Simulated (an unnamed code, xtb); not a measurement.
PBE-D3(BJ) against CCSD(T) for SnH4, multiplicity 1. Each level is taken at its own relaxed geometries (xtb for GFN-FF, GFN1-xTB, GFN2-xTB; the unnamed code for the rest; where no basis is named, def2-TZVP with def2 ECPs; correlated levels with the program's default frozen cores; DFT functionals carry a dispersion term only where D3 is named).

The structure compared is the lowest at CCSD(T) among those that both levels reach and that pass the checks made (modes over 15 cm⁻¹, clear bonding, no singlet with degenerate open orbitals and, where defined, T1 under 0.022 for singlets or 0.03 for open shells and <S²> within 0.1 of the pure value). Its geometry at CCSD(T):

```xyz
5

Sn     0.0000     0.0000     0.0000
H      1.3855     0.0000    -0.9797
H      0.0000     1.3855     0.9797
H     -1.3855     0.0000    -0.9797
H      0.0000    -1.3855     0.9797
```
Charge 0, spin multiplicity 1.

```json
[
 {"quantity": "D4h saddle (square planar; mode on H atoms) above the Td minimum (kcal/mol)", "GFN-FF": "-", "GFN1-xTB": "58.8", "GFN2-xTB": "36.8", "HF/STO-3G": "-", "HF": "79.7", "PBE-D3(BJ)": "74.6", "MP2": "84.5", "CCSD(T)": "81.2", "PBE-D3(BJ) − CCSD(T)": "-6.6"},
 {"quantity": "mean Sn–H bond (Å)", "GFN-FF": "1.696", "GFN1-xTB": "1.638", "GFN2-xTB": "1.638", "HF/STO-3G": "1.630", "HF": "1.705", "PBE-D3(BJ)": "1.716", "MP2": "1.685", "CCSD(T)": "1.697", "PBE-D3(BJ) − CCSD(T)": "+0.019"},
 {"quantity": "highest mode (cm⁻¹)", "GFN-FF": "-", "GFN1-xTB": "2043", "GFN2-xTB": "1927", "HF/STO-3G": "2312", "HF": "2051", "PBE-D3(BJ)": "1895", "MP2": "2061", "CCSD(T)": "2002", "PBE-D3(BJ) − CCSD(T)": "-107"},
 {"quantity": "harmonic zero-point energy (kcal/mol)", "GFN-FF": "-", "GFN1-xTB": "16.86", "GFN2-xTB": "15.80", "HF/STO-3G": "19.66", "HF": "17.17", "PBE-D3(BJ)": "15.71", "MP2": "17.07", "CCSD(T)": "16.59", "PBE-D3(BJ) − CCSD(T)": "-0.88"}
]
```

A dash: that level gave no like point that passes the checks, or, for GFN-FF, its modes and saddle points are not compared.

Energy differences are electronic, without zero-point terms. The ab initio and DFT runs are restricted. Only some starts were tried; other isomers or loose complexes may lie lower. Modes are matched by rank, not by symmetry. 

CCSD(T) is a level with limits of its own, so these are differences from it and not errors. Differences are taken before rounding.
HF/STO-3G: All electrons are treated without relativity.
CCSD(T): Frozen orbitals beyond the core potentials: 4.
GFN-FF builds its bonding topology from the geometry at which each relaxation starts.
Bonds are judged by distance (1.2 times the sum of covalent radii, 1.32 for bridging hydrogen, 1.5 where pieces are held stiffly; atoms across a flat four-ring of two O, N, S or halogen bridges, and doubly bridged s-block atoms, are not joined).
